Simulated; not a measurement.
Values are calculated unless marked as measured or tabulated.
All-electron atom: Hf V in [Xe] 4f14.

Code: a radial shooting solver on a logarithmic mesh with Libxc functionals. Model: scalar-relativistic Kohn-Sham, LDA (Slater exchange, VWN5 correlation), spin-polarised, spherical densities, point nucleus.

Energy parts (Ry):
part                       energy
total                 -30132.7336
kinetic                33012.8232
electron-nucleus      -74151.3348
Hartree                11600.6572
exchange-correlation    -594.8792

Orbitals (lengths in bohr, moments of r in powers of bohr; <r^-3> diverges for s and p1/2; r(90%) holds 90 % of the orbital's charge):
orbital  occ.  eigenvalue (Ry)  r(90%)  <r^-3>  <1/r>
1s          2        -4797.534  0.0345       -  83.77
2s          2        -823.0867   0.125       -  19.56
2p          6        -723.3648   0.117   17770  17.85
3s          2        -189.8405   0.306       -  7.233
3p          6        -160.0541   0.312    3919  6.708
3d         10        -124.7427   0.294   509.8  6.349
4s          2        -40.62243   0.673       -  3.068
4p          6        -30.84743   0.725   901.5  2.792
4d         10        -18.21575   0.805   99.36  2.476
5s          2         -7.95393    1.61       -  1.185
5p          6         -5.58886    1.90   126.6  1.001
4f         14         -4.28599    1.13   15.67  1.926

The highest occupied level is 4f at -58.314 eV. The density falls to 0.001 e/bohr^3 at r = 2.88 bohr.

The calculation behind this needed 0.2 s (wall time) on one thread (processor not recorded).
